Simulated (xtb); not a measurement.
CH7Si2, charge +1, triplet, at a GFN2-xTB geometry of the parent state (a state made from the parent by changing its charge; the spin is typed, not shown lowest); GFN1-xTB (xtb).

The xtb input:
```
$ xtb mol.xyz --gfn 1 --chrg 1 --uhf 2 --json

# file mol.xyz
10

Si     1.59988694     0.34736675     0.04848937
C      0.09882935    -0.73051698    -0.37843236
Si    -1.55306880     0.00925851     0.19494587
H      2.87402570    -0.30575813    -0.24574037
H      1.52258239     1.68412327    -0.53094802
H      0.06994554    -0.88620874    -1.45955576
H      0.22570188    -1.71786266     0.06658803
H     -2.66919782    -0.85524983    -0.20323662
H     -1.73717387     1.32711411    -0.41750382
H     -1.53431394     0.14419024     1.65289750
```

Question: What does xtb print? Leave out banner, timings and long lists.

Answer: 
```
   ID    Z sym.   atoms
    1   14 Si     1, 3
    2    6 C      2
    3    1 H      4-10

           -------------------------------------------------
          |                Calculation Setup                |
           -------------------------------------------------

           -------------------------------------------------
          |                 G F N 1 - x T B                 |
           -------------------------------------------------

          ...................................................
          :                      SETUP                      :
          :.................................................:
          :  # basis functions                  38          :
          :  # atomic orbitals                  36          :
          :  # shells                           22          :
          :  # electrons                        18          :
          :  # halogen bonds                     0          :
          :  max. iterations                   250          :
          :  Hamiltonian                  GFN1-xTB          :
          :  restarted?                      false          :
          :  GBSA solvation                  false          :
          :  PC potential                    false          :
          :  electronic temp.          300.0000000     K    :
          :  accuracy                    1.0000000          :
          :  -> integral cutoff          0.2500000E+02      :
          :  -> integral neglect         0.1000000E-07      :
          :  -> SCF convergence          0.1000000E-05 Eh   :
          :  -> wf. convergence          0.2000000E-04 e    :
          :  Broyden damping             0.4000000          :
          :  net charge                          1          :
          :  unpaired electrons                  2          :
          ...................................................

 iter      E             dE          RMSdq      gap      omega  full diag
   1     -9.0241606 -0.902416E+01  0.584E+00    2.64       0.0  T
   2     -9.0584804 -0.343199E-01  0.348E+00    2.48       1.0  T
   3     -9.0545628  0.391768E-02  0.887E-01    2.45       1.0  T
   4     -9.0275401  0.270227E-01  0.157E+00    2.54       1.0  T
   5     -9.0596499 -0.321098E-01  0.335E-01    2.41       1.0  T
   6     -9.0612403 -0.159042E-02  0.304E-01    2.53       1.0  T
   7     -9.0614916 -0.251292E-03  0.205E-01    2.48       1.0  T
   8     -9.0619235 -0.431951E-03  0.819E-02    2.49       1.0  T
   9     -9.0619897 -0.661893E-04  0.624E-02    2.50       1.0  T
  10     -9.0620463 -0.565195E-04  0.240E-02    2.50       1.3  T
  11     -9.0620553 -0.907242E-05  0.976E-03    2.51       3.2  T
  12     -9.0620574 -0.203773E-05  0.321E-03    2.51       9.8  T
  13     -9.0620575 -0.913661E-07  0.160E-03    2.51      19.7  T
  14     -9.0620575 -0.287825E-07  0.500E-04    2.51      63.2  T
  15     -9.0620575 -0.282927E-08  0.169E-04    2.51     187.1  T
  16     -9.0620575 -0.756994E-10  0.116E-04    2.51     273.4  T

   *** convergence criteria satisfied after 16 iterations ***

 transition dipole moment (au) for excitation:           9          10
     X       Y       Z
  -0.4517  -0.1599   0.0365  total (au/Debye):    0.481   1.222
 dE (eV)             :    3.948
 oscillator strength :  0.31591E-01

         :::::::::::::::::::::::::::::::::::::::::::::::::::::
         ::                     SUMMARY                     ::
         :::::::::::::::::::::::::::::::::::::::::::::::::::::
         :: total energy              -8.965269556834 Eh    ::
         :: gradient norm              0.060338730524 Eh/a0 ::
         :: HOMO-LUMO gap              2.505456043171 eV    ::
         ::.................................................::
         :: SCC energy                -9.062057486210 Eh    ::
         :: -> electrostatic           0.093800583974 Eh    ::
         :: repulsion energy           0.100066341321 Eh    ::
         :: dispersion energy         -0.003278411945 Eh    ::
         :: halogen bond corr.         0.000000000000 Eh    ::
         :: add. restraining           0.000000000000 Eh    ::
         :: total charge               1.000000000000 e     ::
         :::::::::::::::::::::::::::::::::::::::::::::::::::::

           -------------------------------------------------
          |                Property Printout                |
           -------------------------------------------------

    * Orbital Energies and Occupations

         #    Occupation            Energy/Eh            Energy/eV
      -------------------------------------------------------------
         1        2.0000           -0.8544416             -23.2505
         2        2.0000           -0.8187901             -22.2804
         3        2.0000           -0.7868301             -21.4107
         4        2.0000           -0.7309164             -19.8892
         5        2.0000           -0.6762429             -18.4015
         6        2.0000           -0.6519559             -17.7406
         7        1.9771           -0.6454473             -17.5635
         8        1.9397           -0.6444892             -17.5374
         9        1.0831           -0.6395987             -17.4044
        10        1.0000           -0.4945155             -13.4565 (HOMO)
        11                         -0.4024417             -10.9510 (LUMO)
        12                         -0.3962387             -10.7822
        13                         -0.3783107             -10.2944
        14                         -0.3713162             -10.1040
        15                         -0.3656107              -9.9488
        16                         -0.3216762              -8.7533
        17                         -0.3160434              -8.6000
        18                         -0.3016054              -8.2071
        19                         -0.2606550              -7.0928
        20                         -0.2506352              -6.8201
        21                         -0.2441147              -6.6427
       ...                                ...                  ...
        36                          1.4355082              39.0622
      -------------------------------------------------------------
                  HL-Gap            0.0920738 Eh            2.5055 eV
             Fermi-level           -0.5451790 Eh          -14.8351 eV

  Mulliken/CM5 charges         n(s)   n(p)   n(d)
     1Si    0.38370  0.16611   1.458  1.698  0.460
     2C    -0.09086 -0.12220   1.127  2.964  0.000
     3Si    0.43725  0.13915   1.353  1.628  0.582
     4H     0.04415  0.12912   0.956  0.000  0.000
     5H    -0.00590  0.08004   1.006  0.000  0.000
     6H     0.12047  0.18147   0.880  0.000  0.000
     7H     0.11827  0.17951   0.882  0.000  0.000
     8H     0.03776  0.12172   0.962  0.000  0.000
     9H    -0.02432  0.06058   1.024  0.000  0.000
    10H    -0.02051  0.06449   1.021  0.000  0.000

Wiberg/Mayer (AO) data.
largest (>0.10) Wiberg bond orders for each atom

 ---------------------------------------------------------------------------
     #   Z sym  total        # sym  WBO       # sym  WBO       # sym  WBO
 ---------------------------------------------------------------------------
     1  14 Si   2.930 --     5 H    0.907     2 C    0.856     4 H    0.837
                             3 Si   0.185
     2   6 C    3.628 --     7 H    0.883     6 H    0.880     1 Si   0.856
                             3 Si   0.852
     3  14 Si   3.767 --     9 H    0.900    10 H    0.890     2 C    0.852
                             8 H    0.811     1 Si   0.185
     4   1 H    0.954 --     1 Si   0.837
     5   1 H    0.985 --     1 Si   0.907
     6   1 H    0.982 --     2 C    0.880
     7   1 H    0.990 --     2 C    0.883
     8   1 H    0.945 --     3 Si   0.811
     9   1 H    0.972 --     3 Si   0.900
    10   1 H    0.958 --     3 Si   0.890
 ---------------------------------------------------------------------------

Topologies differ in total number of bonds
Writing topology from bond orders to xtbtopo.mol

 dipole moment from electron density (au)
     X       Y       Z
   0.1450  -1.0150  -0.7315  total (Debye):    3.201

           -------------------------------------------------
          | TOTAL ENERGY               -8.965269556834 Eh   |
          | GRADIENT NORM               0.060338730524 Eh/α |
          | HOMO-LUMO GAP               2.505456043171 eV   |
           -------------------------------------------------

normal termination of xtb
```
